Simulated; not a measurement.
Species: Db2+. Configuration: [Hg] 5f14 6p4 6d4 7s1 (not the ground configuration). Method: Dirac Kohn-Sham, LDA (Slater exchange, Perdew-Wang correlation), spin-unpolarised, spherical densities, finite nucleus; open shells fill j = l - 1/2 first; Fermi nuclear charge, rms radius 5.96 fm (estimated from 0.836 A^(1/3) + 0.57 fm); computed with a radial shooting solver on a logarithmic mesh with Libxc functionals.

Unscreened Slater integrals over Kohn-Sham orbitals (cm^-1). Large and small components are both included. Empty in this configuration: 6d5/2.

\begin{tabular}{lr}
integral & value \\ \hline
F0(6d3/2,6d3/2) & 98617 \\
F2(6d3/2,6d3/2) & 52464 \\
F0(6d3/2,7s1/2) & 81904 \\
G2(6d3/2,7s1/2) & 29029 \\
F0(6d3/2,5f7/2) & 122630 \\
F2(6d3/2,5f7/2) & 38267 \\
G3(6d3/2,5f7/2) & 14253 \\
G5(6d3/2,5f7/2) & 11015 \\
F0(6d3/2,5f5/2) & 123060 \\
F2(6d3/2,5f5/2) & 37308 \\
G1(6d3/2,5f5/2) & 16226 \\
G3(6d3/2,5f5/2) & 13264 \\
F0(6d3/2,6d5/2) & 95757 \\
F2(6d3/2,6d5/2) & 50811 \\
G2(6d3/2,6d5/2) & 50622 \\
G4(6d3/2,6d5/2) & 33746 \\
F0(7s1/2,7s1/2) & 73435 \\
F0(7s1/2,5f7/2) & 92799 \\
G3(7s1/2,5f7/2) & 4872.6 \\
F0(7s1/2,5f5/2) & 93017 \\
G3(7s1/2,5f5/2) & 4662.5 \\
F0(7s1/2,6d5/2) & 80515 \\
G2(7s1/2,6d5/2) & 31653 \\
F0(5f7/2,5f7/2) & 220090 \\
F2(5f7/2,5f7/2) & 110340 \\
F4(5f7/2,5f7/2) & 72649 \\
F6(5f7/2,5f7/2) & 53602 \\
F0(5f7/2,5f5/2) & 223050 \\
F2(5f7/2,5f5/2) & 111830 \\
F4(5f7/2,5f5/2) & 73663 \\
G2(5f7/2,5f5/2) & 111580 \\
G4(5f7/2,5f5/2) & 73527 \\
G6(5f7/2,5f5/2) & 54272 \\
F0(5f7/2,6d5/2) & 116630 \\
F2(5f7/2,6d5/2) & 34254 \\
F4(5f7/2,6d5/2) & 17133 \\
G1(5f7/2,6d5/2) & 14406 \\
G3(5f7/2,6d5/2) & 11865 \\
G5(5f7/2,6d5/2) & 9247.9 \\
F0(5f5/2,5f5/2) & 226140 \\
F2(5f5/2,5f5/2) & 113490 \\
F4(5f5/2,5f5/2) & 74820 \\
F0(5f5/2,6d5/2) & 117000 \\
F2(5f5/2,6d5/2) & 33345 \\
F4(5f5/2,6d5/2) & 16426 \\
G1(5f5/2,6d5/2) & 13073 \\
G3(5f5/2,6d5/2) & 11009 \\
G5(5f5/2,6d5/2) & 8644.2 \\
F0(6d5/2,6d5/2) & 93179 \\
F2(6d5/2,6d5/2) & 49586 \\
F4(6d5/2,6d5/2) & 33031 \\
\end{tabular}

Time and hardware: the calculation behind this took 0.3 s on one thread (processor not recorded).
